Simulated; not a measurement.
## Nudged elastic band run: H4O3Si

input.yaml

```yaml
crystal:
  periodic: [false, false, false]
  atoms:
    - { symbol: Si, position_ang: [-0.046912, -0.120083, 0.410722] }
    - { symbol: H, position_ang: [0.090543, 0.125197, 1.862659] }
    - { symbol: O, position_ang: [1.375507, -0.672352, -0.233592] }
    - { symbol: H, position_ang: [2.164824, -0.162108, -0.018852] }
    - { symbol: O, position_ang: [-0.557832, 1.323259, -0.193138] }
    - { symbol: H, position_ang: [-0.919215, 1.278967, -1.087349] }
    - { symbol: O, position_ang: [-1.139887, -1.289706, 0.02171] }
    - { symbol: H, position_ang: [-0.737325, -2.131674, -0.22286] }
basis:
  gaussian: { orbitals: "6-31G*" }
hamiltonian:
  xc: pbe0
  dispersion: d4
neb:
  order_check: false
  images: 9
  f_tol: 0.05
  max_iterations: 60
  final_atoms:
    - { symbol: Si, position_ang: [-0.91442939, 0.05195204, 0.63373629] }
    - { symbol: H, position_ang: [1.62553939, -0.27116703, 1.56704674] }
    - { symbol: O, position_ang: [1.34505275, 0.06534468, 0.70343172] }
    - { symbol: H, position_ang: [1.35733534, -0.70032655, 0.10020532] }
    - { symbol: O, position_ang: [-0.97699206, 1.3379983, -0.42164221] }
    - { symbol: H, position_ang: [-0.72495392, 1.12273609, -1.33192372] }
    - { symbol: O, position_ang: [-0.56500642, -1.20134837, -0.49847454] }
    - { symbol: H, position_ang: [-0.9168427, -2.05368915, -0.21307961] }
  initial_path:
    images:
      - { positions_ang: [[-0.046912, -0.120083, 0.410722], [0.090543, 0.125197, 1.862659], [1.375507, -0.672352, -0.233592], [2.164824, -0.162108, -0.018852], [-0.557832, 1.323259, -0.193138], [-0.919215, 1.278967, -1.087349], [-1.139887, -1.289706, 0.02171], [-0.737325, -2.131674, -0.22286]] }
      - { positions_ang: [[-0.0372892, -0.09547774, 0.3304148], [0.23215513, 0.08737189, 1.78283179], [1.46226966, -0.54058871, -0.0820476], [2.15859389, -0.32125362, 0.05926349], [-0.60191352, 1.33799266, -0.25615852], [-1.08083846, 1.25801351, -1.02433891], [-1.06497338, -1.30008765, -0.11088116], [-0.83830112, -2.07447034, -0.15978388]] }
      - { positions_ang: [[-0.0276664, -0.07087247, 0.2501076], [0.37376725, 0.04954678, 1.70300457], [1.54903232, -0.40882542, 0.0694968], [2.15236379, -0.48039924, 0.13737897], [-0.64599504, 1.35272633, -0.31917903], [-1.24246192, 1.23706002, -0.96132882], [-0.99005976, -1.3104693, -0.24347232], [-0.93927723, -2.01726669, -0.09670777]] }
      - { positions_ang: [[-0.01804361, -0.04626721, 0.1698004], [0.51537938, 0.01172167, 1.62317736], [1.63579498, -0.27706213, 0.22104119], [2.14613368, -0.63954486, 0.21549446], [-0.69007656, 1.36745999, -0.38219955], [-1.40408538, 1.21610653, -0.89831873], [-0.91514614, -1.32085095, -0.37606348], [-1.04025335, -1.96006303, -0.03363165]] }
      - { positions_ang: [[-0.00842081, -0.02166194, 0.08949321], [0.6569915, -0.02610345, 1.54335015], [1.72255764, -0.14529885, 0.37258559], [2.13990358, -0.79869049, 0.29360994], [-0.73415808, 1.38219366, -0.44522006], [-1.56570884, 1.19515303, -0.83530865], [-0.84023252, -1.33123259, -0.50865464], [-1.14122947, -1.90285938, 0.02944446]] }
      - { positions_ang: [[0.00120199, 0.00294332, 0.00918601], [0.79860363, -0.06392856, 1.46352294], [1.8093203, -0.01353556, 0.52412999], [2.13367347, -0.95783611, 0.37172543], [-0.7782396, 1.39692732, -0.50824058], [-1.7273323, 1.17419954, -0.77229856], [-0.76531891, -1.34161424, -0.6412458], [-1.24220558, -1.84565572, 0.09252058]] }
      - { positions_ang: [[-0.18192429, 0.01274506, 0.13409607], [0.96399078, -0.10537625, 1.4842277], [1.71646679, 0.00224049, 0.55999033], [1.97840585, -0.9063342, 0.3174214], [-0.81799009, 1.38514152, -0.4909209], [-1.52685663, 1.16390685, -0.88422359], [-0.72525641, -1.31356107, -0.61269155], [-1.17713301, -1.88726241, 0.03140054]] }
      - { positions_ang: [[-0.36505056, 0.02254681, 0.25900612], [1.12937793, -0.14682395, 1.50493246], [1.62361328, 0.01801654, 0.59585068], [1.82313822, -0.85483229, 0.26311738], [-0.85774058, 1.37335571, -0.47360123], [-1.32638095, 1.15361416, -0.99614862], [-0.68519391, -1.28550789, -0.58413729], [-1.11206043, -1.92886909, -0.0297195]] }
      - { positions_ang: [[-0.54817684, 0.03234855, 0.38391618], [1.29476509, -0.18827164, 1.52563722], [1.53075977, 0.03379259, 0.63171103], [1.66787059, -0.80333038, 0.20881336], [-0.89749107, 1.36156991, -0.45628156], [-1.12590527, 1.14332147, -1.10807366], [-0.64513141, -1.25745472, -0.55558304], [-1.04698785, -1.97047578, -0.09083953]] }
      - { positions_ang: [[-0.73130311, 0.04215029, 0.50882624], [1.46015224, -0.22971933, 1.54634198], [1.43790626, 0.04956863, 0.66757137], [1.51260297, -0.75182847, 0.15450934], [-0.93724156, 1.3497841, -0.43896188], [-0.92542959, 1.13302878, -1.21999869], [-0.60506891, -1.22940154, -0.52702879], [-0.98191528, -2.01208247, -0.15195957]] }
      - { positions_ang: [[-0.91442939, 0.05195204, 0.63373629], [1.62553939, -0.27116703, 1.56704674], [1.34505275, 0.06534468, 0.70343172], [1.35733534, -0.70032655, 0.10020532], [-0.97699206, 1.3379983, -0.42164221], [-0.72495392, 1.12273609, -1.33192372], [-0.56500642, -1.20134837, -0.49847454], [-0.9168427, -2.05368915, -0.21307961]] }
```

Launched with:

```bash
$ dft run input.yaml --threads 2 --pin off --max-ram 3072MiB --backend cpu --events-out ev --progress --plain --runs-dir out
```

Output, in part (warnings, iteration lines, the closing report on the highest movable image, with atoms numbered from 0):

```
NEB end point (image 0): max|allowed force component| = 2.583e-2 eV/Å (the criterion of neb.relax_end_points is 1.000e-2)
NEB end point (image 10): max|allowed force component| = 2.886e-2 eV/Å (the criterion of neb.relax_end_points is 1.000e-2)
NEB iter   1: max|band force component| = 7.402e1 eV/Å  barrier→ = 12.3991 eV  barrier← = 10.1330 eV  Δτ_max = 0.2000 Å  (271 SCF iters)
NEB iter   2: max|band force component| = 1.366e1 eV/Å  barrier→ = 3.7816 eV  barrier← = 1.5156 eV  Δτ_max = 0.2000 Å  (282 SCF iters)
NEB iter   3: max|band force component| = 7.462e0 eV/Å  barrier→ = 3.5895 eV  barrier← = 1.3235 eV  Δτ_max = 0.1994 Å  (255 SCF iters)
NEB iter   4: max|band force component| = 2.478e0 eV/Å  barrier→ = 3.6186 eV  barrier← = 1.3526 eV  Δτ_max = 0.1972 Å  (257 SCF iters)
NEB iter   5: max|band force component| = 1.497e0 eV/Å  barrier→ = 3.5617 eV  barrier← = 1.2956 eV  Δτ_max = 0.1991 Å  (252 SCF iters)
NEB iter   6: max|band force component| = 4.692e0 eV/Å  barrier→ = 3.6910 eV  barrier← = 1.4249 eV  Δτ_max = 0.1004 Å  (251 SCF iters)
NEB iter   7: max|band force component| = 2.904e0 eV/Å  barrier→ = 3.4535 eV  barrier← = 1.1874 eV  Δτ_max = 0.0506 Å  (252 SCF iters)
NEB iter   8: max|band force component| = 7.361e-1 eV/Å  barrier→ = 3.3319 eV  barrier← = 1.0658 eV  Δτ_max = 0.0502 Å  (249 SCF iters)
NEB iter   9: max|band force component| = 6.866e-1 eV/Å  barrier→ = 3.2732 eV  barrier← = 1.0072 eV  Δτ_max = 0.0996 Å  (250 SCF iters)
NEB iter  10: max|band force component| = 1.014e0 eV/Å  barrier→ = 3.2884 eV  barrier← = 1.0223 eV  Δτ_max = 0.2000 Å  (247 SCF iters)
NEB iter  11: max|band force component| = 1.972e0 eV/Å  barrier→ = 3.5260 eV  barrier← = 1.2600 eV  Δτ_max = 0.0992 Å  (266 SCF iters)
NEB iter  12: max|band force component| = 1.296e0 eV/Å  barrier→ = 3.0849 eV  barrier← = 0.8188 eV  Δτ_max = 0.1947 Å  (250 SCF iters)
NEB iter  13: max|band force component| = 2.871e0 eV/Å  barrier→ = 3.3398 eV  barrier← = 1.0738 eV  Δτ_max = 0.1005 Å  (248 SCF iters)
NEB iter  14: max|band force component| = 6.744e-1 eV/Å  barrier→ = 3.2345 eV  barrier← = 0.9685 eV  Δτ_max = 0.1933 Å  (246 SCF iters)
NEB iter  15: max|band force component| = 1.550e0 eV/Å  barrier→ = 2.9808 eV  barrier← = 0.7148 eV  CI = image 7  Δτ_max = 0.1964 Å  (257 SCF iters)
NEB iter  16: max|band force component| = 2.085e0 eV/Å  barrier→ = 3.2222 eV  barrier← = 0.9561 eV  CI = image 7  Δτ_max = 0.1951 Å  (254 SCF iters)
NEB iter  17: max|band force component| = 1.705e0 eV/Å  barrier→ = 3.3355 eV  barrier← = 1.0694 eV  CI = image 7  Δτ_max = 0.1948 Å  (257 SCF iters)
NEB iter  18: max|band force component| = 1.012e0 eV/Å  barrier→ = 3.4683 eV  barrier← = 1.2023 eV  CI = image 7  Δτ_max = 0.1656 Å  (249 SCF iters)
NEB iter  19: max|band force component| = 5.893e-1 eV/Å  barrier→ = 3.5026 eV  barrier← = 1.2366 eV  CI = image 7  Δτ_max = 0.0894 Å  (246 SCF iters)
NEB iter  20: max|band force component| = 2.847e-1 eV/Å  barrier→ = 3.4716 eV  barrier← = 1.2056 eV  CI = image 7  Δτ_max = 0.0952 Å  (248 SCF iters)
NEB iter  21: max|band force component| = 1.182e-1 eV/Å  barrier→ = 3.4648 eV  barrier← = 1.1987 eV  CI = image 7  Δτ_max = 0.1934 Å  (240 SCF iters)
NEB iter  22: max|band force component| = 1.913e-1 eV/Å  barrier→ = 3.4574 eV  barrier← = 1.1913 eV  CI = image 7  Δτ_max = 0.0998 Å  (247 SCF iters)
NEB iter  23: max|band force component| = 1.720e-1 eV/Å  barrier→ = 3.4549 eV  barrier← = 1.1888 eV  CI = image 7  Δτ_max = 0.0897 Å  (247 SCF iters)
NEB iter  24: max|band force component| = 1.424e-1 eV/Å  barrier→ = 3.4539 eV  barrier← = 1.1878 eV  CI = image 7  Δτ_max = 0.0736 Å  (244 SCF iters)
NEB iter  25: max|band force component| = 1.475e-1 eV/Å  barrier→ = 3.4531 eV  barrier← = 1.1871 eV  CI = image 7  Δτ_max = 0.0365 Å  (246 SCF iters)
NEB iter  26: max|band force component| = 7.783e-2 eV/Å  barrier→ = 3.4528 eV  barrier← = 1.1868 eV  CI = image 7  Δτ_max = 0.0737 Å  (235 SCF iters)
NEB iter  27: max|band force component| = 7.413e-2 eV/Å  barrier→ = 3.4527 eV  barrier← = 1.1867 eV  CI = image 7  Δτ_max = 0.0735 Å  (233 SCF iters)
NEB iter  28: max|band force component| = 4.223e-2 eV/Å  barrier→ = 3.4526 eV  barrier← = 1.1866 eV  CI = image 7  Δτ_max = 0.0000 Å  (457 SCF iters)
Total energy: -14073.37915591 eV, -517.1871447006 hartree
Atom 0 at    -0.359022    -0.026436     0.534329 Å, force     0.002433     0.006747     0.000186 eV/Å
Atom 1 at     0.937933    -0.060869     1.523598 Å, force     0.002997    -0.000064    -0.001018 eV/Å
Atom 2 at     1.505946     0.068170     0.360432 Å, force    -0.003338     0.000156     0.003272 eV/Å
Atom 3 at     1.838003    -0.810381     0.096025 Å, force    -0.000286    -0.002085    -0.001170 eV/Å
Atom 4 at    -0.931523     1.319133    -0.234199 Å, force    -0.001038    -0.001544    -0.000712 eV/Å
Atom 5 at    -0.987263     1.237971    -1.197852 Å, force    -0.000591     0.000763    -0.000268 eV/Å
Atom 6 at    -0.623975    -1.338482    -0.474217 Å, force    -0.000526    -0.002898     0.005307 eV/Å
Atom 7 at    -1.150396    -2.037608    -0.068816 Å, force     0.000348    -0.001076    -0.005597 eV/Å
Dipole moment:     0.018776    -0.573193    -0.134309 e Å
```

The run converged. The profile has 2 maxima (images 2, 7) with wells between them (image 4): this band takes more than one step, which may be the mechanism or a detour left from its start path. Neighbouring images differ by up to 2.0 eV, so the band resolves the path poorly. A vibrational analysis at the climbing image gives one clearly imaginary mode, 1458i cm⁻¹: a first-order saddle point. The orbitals stay closed-shell, which can raise the energy where a bond breaks towards radicals; this wasn't checked here.

Final band (atoms are numbered from 1 in the order of the input):

```tsv
image	path coordinate (Å)	energy (eV)	Si1–H2 (Å)	Si1–O3 (Å)	H2–O3 (Å)
0	0.00	0.00	1.48	1.66	2.58
1	0.62	0.05	1.48	1.65	2.54
2	1.24	0.13	1.49	1.65	2.54
3	1.86	0.11	1.48	1.65	2.58
4	2.48	0.08	1.48	1.64	2.60
5	3.10	0.13	1.48	1.65	2.48
6	3.72	1.41	1.48	1.67	1.95
7	4.33	3.45	1.63	1.88	1.30
8	4.78	2.61	2.04	2.12	0.99
9	5.23	2.32	2.51	2.22	0.97
10	5.69	2.27	2.73	2.26	0.97
```

The run took 4.7 min on 2 threads of Arm Neoverse V2, on a shared host, peak memory 0.13 GiB.
